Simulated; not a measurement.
The numbers below are computed, except where a source is named.
Rn4+, 82 electrons, occupied as [Hg] 6p2. Code: a radial shooting solver on a logarithmic mesh with Libxc functionals. Model: non-relativistic Kohn-Sham, exchange-only PBE, spin-polarised, spherical densities, point nucleus; open shells are filled with parallel spins first (spin-orbit coupling, left out, can overturn this in heavy ions); relativity is left out, which matters for an element this heavy.

Unscreened Slater integrals over Kohn-Sham orbitals (hartree). They are taken over the spin-up orbitals. Empty in this configuration: 5f.

F0(6p,6p): 0.41605
F2(6p,6p): 0.23082
F0(6p,6s): 0.43698
G1(6p,6s): 0.30081
F0(6p,5d): 0.50560
F2(6p,5d): 0.16585
G1(6p,5d): 0.049717
G3(6p,5d): 0.047792
F0(6p,5p): 0.51554
F2(6p,5p): 0.14361
G0(6p,5p): 0.025311
G2(6p,5p): 0.034971
F0(6p,5f): 0.43498
F2(6p,5f): 0.21507
G2(6p,5f): 0.17240
G4(6p,5f): 0.12340
F0(6s,6s): 0.46293
F0(6s,5d): 0.55308
G2(6s,5d): 0.072507
F0(6s,5p): 0.56573
G1(6s,5p): 0.041507
F0(6s,5f): 0.46285
G3(6s,5f): 0.16186
F0(5d,5d): 0.85160
F2(5d,5d): 0.45156
F4(5d,5d): 0.30564
F0(5d,5p): 0.91180
F2(5d,5p): 0.47993
G1(5d,5p): 0.60522
G3(5d,5p): 0.38045
F0(5d,5f): 0.58111
F2(5d,5f): 0.24319
F4(5d,5f): 0.14702
G1(5d,5f): 0.26379
G3(5d,5f): 0.16001
G5(5d,5f): 0.11288
F0(5p,5p): 0.98913
F2(5p,5p): 0.53571
F0(5p,5f): 0.59816
F2(5p,5f): 0.22316
G2(5p,5f): 0.15774
G4(5p,5f): 0.10622
F0(5f,5f): 0.46889
F2(5f,5f): 0.23107
F4(5f,5f): 0.14820
F6(5f,5f): 0.10765

Derived for the open shells (J is the average intra-shell exchange parameter used in DFT+U). 6p: J = F2/5 = 0.04616 hartree.

Cost: the calculation behind this took 0.25 s of wall time on one thread (processor not recorded).
